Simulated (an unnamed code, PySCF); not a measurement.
Gas-phase reaction (SMILES): C[Si](C)(C)C(F)(F)F [trimethyl(trifluoromethyl)silane] + F (HF) -> C[Si](C)(C)F + FC(F)F [fluoroform]; hydrogen fluoride cleaves one Si-C bond, a model of a ligand-exchange step.

Structures are relaxed separately at B3LYP-D3(BJ)/def2-TZVP in the unnamed code, one conformer each, not searched for the lowest. Correlated levels leave the core frozen unless marked. Spin-orbit coupling is left out. No relativistic terms. CBS(X,Y): correlation extrapolated as X^-3; Hartree-Fock from the larger set. [CCSD(T)-MP2]/basis is that difference in the basis named. Thermal terms are rigid-rotor harmonic-oscillator values from B3LYP-D3(BJ) frequencies (PySCF) at 298.15 K and 1 atm. 1 Eh = 627.5095 kcal/mol.

```tsv
species	E, RI-MP2/CBS(aug-cc-pV(T+d)Z,aug-cc-pV(Q+d)Z)+[CCSD(T)-MP2]/aug-cc-pV(T+d)Z (unnamed code) (Eh)	E, B3LYP-D3(BJ)/def2-TZVPD (unnamed code + dftd3) (Eh)	H - E (Eh)	G - E (Eh)
C[Si](C)(C)C(F)(F)F	-746.12913	-747.17352	0.13692	0.08864
F (HF)	-100.39388	-100.49389	0.01259	-0.00713
C[Si](C)(C)F	-508.55991	-509.33113	0.12234	0.08240
FC(F)F	-338.02586	-338.39855	0.02949	-0.00002
```

**Question.** Work out ΔE and ΔH, ΔG, ΔS and the equilibrium constant at 298.15 K at the first level, then ΔH at the second.

**Answer.** 
1. ΔE = [(-508.55991) + (-338.02586)] - [(-746.12913) + (-100.39388)] = -0.06276 Eh = -39.4 kcal/mol at RI-MP2/CBS(aug-cc-pV(T+d)Z,aug-cc-pV(Q+d)Z)+[CCSD(T)-MP2]/aug-cc-pV(T+d)Z.
2. The terms H - E add up to 0.00232 Eh, so ΔH = (-0.06276 + (0.00232))×627.5095 = -37.9 kcal/mol.
3. The terms G - E add up to 0.00087 Eh, so ΔG = -38.8 kcal/mol, and ΔS = (0.00232 - (0.00087))×627509.5/298.15 = 3.1 cal/(mol K).
4. log10 K = -ΔG/(RT ln 10) = 28.4, with RT ln 10 = 1.3642 kcal/mol.
5. At B3LYP-D3(BJ)/def2-TZVPD the same steps give ΔE = -39.1 and ΔH = -37.6 kcal/mol, a shift of +0.3 from the first level.
6. These values are not checked against measurement here, since the tables used lack a sound gas-phase enthalpy of formation for at least one species.
